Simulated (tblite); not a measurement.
Species: C3H13FSi3.
Structure used (GFN2-xTB), in Å, numbered top down from 1:
```
atom  x, y, z in Å
C1    -1.5959    1.4489   -0.4127
C2    -1.3537   -0.0559   -0.5519
Si3   -2.7881   -1.0438    0.1900
F4    -2.4882   -2.6096   -0.0553
Si5    0.3320   -0.5754    0.1924
C6     1.7445    0.3904   -0.6319
Si7    3.4697   -0.0269    0.0346
H8    -0.8160    2.0184   -0.9151
H9    -1.6045    1.7414    0.6353
H10   -2.5525    1.7363   -0.8477
H11   -1.3210   -0.2873   -1.6227
H12   -4.0532   -0.8104   -0.4965
H13   -2.8946   -0.9132    1.6358
H14    0.3122   -0.2718    1.6321
H15    0.5320   -2.0127   -0.0136
H16    1.5743    1.4593   -0.5033
H17    1.7296    0.2104   -1.7073
H18    4.4682    0.8222   -0.6262
H19    3.7818   -1.4308   -0.2348
H20    3.5183    0.2213    1.4764
```

Method: GFN2-xTB as coded in tblite; computed harmonic values from a numerical Hessian at the method's own geometry, unscaled. Errors from tens to a few hundred cm⁻¹ against measured bands are possible. Modes of hydrogen on silicon can be 10 to 20 % off. One conformer, not necessarily the lowest.

Harmonic wavenumbers (cm⁻¹): 35.5, 39.1, 55.3, 77.3, 111.9, 127.6, 176.3, 213.1, 228.8, 270.5, 299.1, 449.5, 477.7, 493.7, 517.5, 571.4, 585.5, 653.0, 689.1, 716.2, 719.5, 727.0, 762.1, 778.0, 786.9, 792.5, 794.6, 801.6, 823.9, 827.1, 987.9, 1019.0, 1047.9, 1082.3, 1135.7, 1151.0, 1266.7, 1423.4, 1454.8, 1513.3, 1519.9, 2194.8, 2224.3, 2247.6, 2259.9, 2266.9, 2296.3, 2328.4, 2908.2, 2970.1, 2981.3, 3000.4, 3014.2, 3027.0.

A = 2906, B = 556.3, C = 488.3 MHz; mass 152.031 u (most abundant isotopes); point group C1, symmetry number 1.

Q: What is the zero-point energy?

A: Half the sum of the wavenumbers: 30961 cm⁻¹ = 88.52 kcal/mol.

Q: What is S at 273.15 K and 1 bar for an ideal gas of classical rigid rotors and harmonic oscillators?

A: Translation 40.56, rotation 30.13, vibration 39.06: S = 109.7 cal/(mol K).

Q: And Cp and H(273.15 K) − H(0)?

A: Cp = 44.70 cal/(mol K), of which vibrations give 36.75 (their classical limit is 54 R = 107.3); H(273.15 K) − H(0) = 7.46 kcal/mol without the zero-point energy, 5.29 from vibrations.

Q: How do the functions run with temperature in this model?

A: 
```tsv
T (K)	S (cal/(mol K))	Cp (cal/(mol K))	H − H(0) (kcal/mol)	G − H(0) (kcal/mol)	ln q(vib)
100	77.6	23.3	1.62	-6.14	3.36
200	97.3	35.4	4.53	-14.93	7.25
300	114.1	47.9	8.71	-25.52	10.86
500	143.3	66.5	20.30	-51.34	17.68
800	178.5	83.3	42.99	-99.83	26.93
1000	197.9	90.6	60.42	-137.52	32.44
```

q(vib) and H(0) count from the zero-point level.

Q: Blend soft modes into free rotors: weight 1/[1 + (100 cm⁻¹/ν̃)⁴] for the oscillator and the rest for a rotor with moment μB/(μ + B), μ = h/(8π²ν), B = 10⁻⁴⁴ kg m². What vibrational entropy results?

A: 34.39 cal/(mol K) in place of 39.06, which changes −T·S at 273.15 K by +1.27 kcal/mol.

Q: What must be added to the electronic energy to get the Gibbs energy at 273.15 K and 1 bar?

A: ZPE + [H(273.15 K) − H(0)] − T·S = 88.52 + 7.46 − 29.98 = 66.00 kcal/mol.

Q: Which modes carry the vibrational entropy at 273.15 K?

A: 35.5 cm⁻¹: 5.32; 39.1 cm⁻¹: 5.13; 55.3 cm⁻¹: 4.45; 77.3 cm⁻¹: 3.79; 111.9 cm⁻¹: 3.07; 127.6 cm⁻¹: 2.81 cal/(mol K); the other 48 give 14.49 together.

Hindered rotation and anharmonicity are outside this model. Other conformers, if any are populated, would add a mixing term that is left out. The structure is chiral; the term R ln 2 for an equal mix with its mirror image is left out.

On an Arm Neoverse N1 with one thread, shared host, this took 1.6 s wall. The figure is for the frequency step alone.
